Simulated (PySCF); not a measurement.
**Electron correlation in Cm³⁺ (curium, charge +3)**

[Rn] 5f7, high-spin 8S determinant. Computed with PySCF 2.14 in ANO-RCC-VTZP (9s8p6d4f2g1h, 120 functions), with the spin-free X2C one-electron Hamiltonian (Gaussian nucleus). Frozen: [Xe] 4f14 5d10; 15 electrons correlated.

MP2 pair energies summed by pair of shells (mhartree):

```json
{"pair": "5f-6p", "energy": "-214.67", "share (%)": "41.6"}
{"pair": "5f-5f", "energy": "-120.65", "share (%)": "23.4"}
{"pair": "6p-6p", "energy": "-107.84", "share (%)": "20.9"}
{"pair": "5f-6s", "energy": "-38.63", "share (%)": "7.5"}
{"pair": "6s-6p", "energy": "-30.18", "share (%)": "5.8"}
{"pair": "6s-6s", "energy": "-4.43", "share (%)": "0.9"}
```

Total MP2 correlation energy: -516.39 mhartree.

Same-spin part -250.22 and opposite-spin part -266.17 mhartree; SCS-MP2 scales them by 1/3 and 6/5 to -402.81 mhartree.

Cost: the PySCF run behind this needed 0.91 s of wall time on 2 threads of Arm Neoverse V1. The host was shared with other jobs, which can slow a run. Work shared with other runs, such as the integrals, isn't counted.
